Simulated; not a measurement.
Q: All-electron calculation, scalar-relativistic Kohn-Sham, LB94 model potential, spin-polarised, spherical densities, finite nucleus; open shells are filled with parallel spins first (spin-orbit coupling, left out, can overturn this in heavy ions); Fermi nuclear charge, rms radius of each element as measured or else 0.836 A^(1/3) + 0.57 fm. Program: a radial shooting solver on a logarithmic mesh with Libxc functionals. Response by self-consistent Sternheimer equations with the Hartree and adiabatic LDA kernel, the relativistic mass of each level held fixed and spin-orbit coupling left out. For heavy and open-shell atoms this level of theory can miss by tens of per cent. Rank Cd, Ru, Zr, Ag+, Pt2+, Pt+, Fe2+, Cm+ (NIST ground configurations) by static dipole polarisability, largest first.

A: Zr 92.44, Cm+ 53.60, Ru 44.43, Cd 34.19, Pt+ 14.05, Ag+ 9.385, Pt2+ 9.019, Fe2+ 3.459 bohr^3.

Cost: 8 timed runs behind this took 0.73 to 2.7 s of wall time each (median 1.4 s), on one thread (processor not recorded).
